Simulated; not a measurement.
Reactions of `CO[SiH](N)O[SiH3]`.

Isolated molecules relaxed with PBE0-D4/def2-TZVP; ΔE leaves out vibrations. CCSD(T)/CBS adds triple-zeta CCSD(T) − MP2 to the extrapolated MP2 energy (def2 sets, frozen cores). This one scheme is used for every species. For As, Br, Sc outer-core shells are correlated without core-valence functions, which leaves a few kJ/mol of doubt a bond. Scalar relativity is left out up to krypton. One conformer a species, not always the lowest.

Question: Order these by ΔE at CCSD(T)/CBS, lowest first. (Best estimate.)
A. `CO[SiH](N)O[SiH3]` + `C=CC(=O)O` → `C=C[SiH](N)OC` + `O=C(O)O[SiH3]`
B. `CO[SiH](N)O[SiH3]` + `CSCF` → `CO[SiH](F)O[SiH3]` + `CSCN`
C. `CO[SiH](N)O[SiH3]` + `C[NH][AlH][OH]` → `C[NH][AlH][O][SiH3]` + `CO[SiH](N)O`
D. `CO[SiH](N)O[SiH3]` + `C=CCF` → `CO[SiH](N)F` + `C=CCO[SiH3]`
E. `CO[SiH](N)O[SiH3]` + `[SiH3]C[AsH2]` → `[SiH3]C[AsH][SiH3]` + `CO[SiH](N)O`
F. `CO[SiH](N)O[SiH3]` + `[SiH3]C[AsH2]` → `CO[SiH2]O[SiH3]` + `NC([SiH3])[AsH2]`
G. `CO[SiH](N)O[SiH3]` + `O[Si]Br` → `CO[SiH](N)Br` + `O[Si]O[SiH3]`
H. `CO[SiH](N)O[SiH3]` + `[OH][Sc]([OH])[OH]` → `CO[SiH](O)O[SiH3]` + `[NH2][Sc]([OH])[OH]`

Answer: B (-25.8 kcal/mol), D (-5.4 kcal/mol), C (-1.6 kcal/mol), G (+2.2 kcal/mol), H (+4.9 kcal/mol), E (+18.9 kcal/mol), A (+31.4 kcal/mol), F (+40.2 kcal/mol).

Largest T1 diagnostic: 0.016, for `[OH][Sc]([OH])[OH]`.

Wall times of runs on species here (4 to 15 atoms): PBE0-D4/def2-TZVP relaxation (23 runs), 5.5 s to 2.4 min each on 2 to 4 threads, plus one NVIDIA H100 GPU for 5 of the runs; PBE0-D4/def2-TZVP vibrational analysis (15 runs), 27 s to 3.5 min each on 2 to 4 threads. They ran on various AMD EPYC and Arm Neoverse processors (where recorded). Some hosts and some GPUs were shared, and the program was a development build.
